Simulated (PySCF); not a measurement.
**Nuclear quadrupole coupling in `C#C[C@H](CSCC)[SiH](F)F`**

Species: C₆H₁₀F₂SSi.
Structure used (GFN2-xTB), in Å, numbered top down from 1:
```
atom  x, y, z in Å
C1    -2.9978    1.8588   -1.4446
C2    -2.4045    1.1820   -0.6567
C3    -1.6534    0.3761    0.2854
C4    -0.2019    0.8604    0.3566
S5     0.7253    0.4154   -1.1583
C6     2.0198   -0.6787   -0.4716
C7     3.1087    0.0946    0.2477
Si8   -1.7573   -1.4755   -0.1578
F9    -0.7711   -2.2576    0.8398
F10   -3.1838   -2.0165    0.3261
H11   -3.5244    2.4534   -2.1290
H12   -2.1065    0.5262    1.2768
H13   -0.1606    1.9456    0.4581
H14    0.3123    0.3951    1.1954
H15    1.5362   -1.4036    0.1815
H16    2.4230   -1.1980   -1.3401
H17    3.8705   -0.5913    0.6124
H18    2.7053    0.6425    1.0969
H19    3.5745    0.8069   -0.4289
H20   -1.5197   -1.9250   -1.5026
```

Field gradients from the PBE0/pcSseg-1 density (PySCF, non-relativistic), principal values in atomic units, ordered |Vxx| ≤ |Vyy| ≤ |Vzz|:

```
atom     Vxx     Vyy      Vzz
  S5  0.4990  2.3870  -2.8860
```

Question: Find the asymmetry η = (Vxx − Vyy)/Vzz and the couplings χ = eQV/h (234.96 MHz × Q in barn × V in au), with Q(33S) = −0.0678 b.

Answer: 
| atom | environment | nucleus | η | χzz (MHz) | χxx (MHz) | χyy (MHz) |
| --- | --- | --- | --- | --- | --- | --- |
| S5 | sulfide sulfur | 33S | 0.65 | 45.98 | -7.95 | -38.03 |

The tensor is traceless: Vxx + Vyy + Vzz = 0.

Question: What is Vzz at S5 in SI units (1 au = 9.71736 × 10²¹ V/m²)?

Answer: -2.8860 au = -28.045 × 10²¹ V/m².

Question: And the gradient at the other heavy atoms, for which no coupling is worked out here?

Answer: 
```tsv
atom	environment	Vzz (au)	η
C1	terminal alkyne carbon	-0.276	0.13
C2	alkyne carbon	-0.275	0.09
C3	sp3 carbon bound to silicon	0.122	0.82
C4	sp3 carbon bound to sulfur	0.232	0.71
C6	sp3 carbon bound to sulfur	0.286	0.19
C7	methyl carbon	0.079	0.31
Si8	fluorine-bound silicon	-0.770	0.69
F9	silicon-bound fluorine	1.194	0.06
F10	silicon-bound fluorine	1.208	0.07
```

Question: What couplings would deuterons (Q(2H) = 0.00286 b) have in place of the hydrogens, at this geometry?

Answer: 
| atom | bonded to | bond length (Å) | Vzz (au) | η | χzz (kHz) |
| --- | --- | --- | --- | --- | --- |
| H11 | C1 | 1.048 | 0.3975 | 0.00 | 267 |
| H12 | C3 | 1.100 | 0.2892 | 0.03 | 194 |
| H13 | C4 | 1.091 | 0.3009 | 0.02 | 202 |
| H14 | C4 | 1.088 | 0.3057 | 0.04 | 205 |
| H15 | C6 | 1.089 | 0.3005 | 0.03 | 202 |
| H16 | C6 | 1.089 | 0.3066 | 0.04 | 206 |
| H17 | C7 | 1.088 | 0.3144 | 0.02 | 211 |
| H18 | C7 | 1.088 | 0.3137 | 0.04 | 211 |
| H19 | C7 | 1.087 | 0.3129 | 0.03 | 210 |
| H20 | Si8 | 1.438 | 0.1751 | 0.03 | 118 |

Geometry: GFN2-xTB, one conformer, isolated molecule. GFN2-xTB bond lengths can be off by several hundredths of an ångström, more for odd bonds, and the gradients follow them. These gradients aren't converged with respect to the basis.

Run time: the PBE0/pcSseg-1 NMR shielding run behind this (20 atoms in its input) needed 1.9 min (wall time) on one thread of Arm Neoverse N1, with a peak memory of 1.1 GiB. The host was shared with other jobs.
